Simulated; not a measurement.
Species: Bh. Configuration: [Rn] 5f14 6d5 7s2. Calculated with a radial shooting solver on a logarithmic mesh with Libxc functionals: Dirac Kohn-Sham, PBE, spin-unpolarised, spherical densities, finite nucleus; open shells fill j = l - 1/2 first; Fermi nuclear charge, rms radius 5.97 fm (estimated from 0.836 A^(1/3) + 0.57 fm).

X-ray form factor f0, the Fourier transform of the density (f0(0) = 107):

sin(theta)/lambda (1/angstrom),f0 (electrons)
0.05,105.514
0.1,101.709
0.15,96.820
0.2,91.703
0.25,86.707
0.3,81.935
0.4,73.180
0.5,65.598
0.6,59.199
0.8,49.368
1,42.341
1.25,35.916
1.5,30.921
2,23.087

The run behind this needed 0.23 s on one thread (processor not recorded).
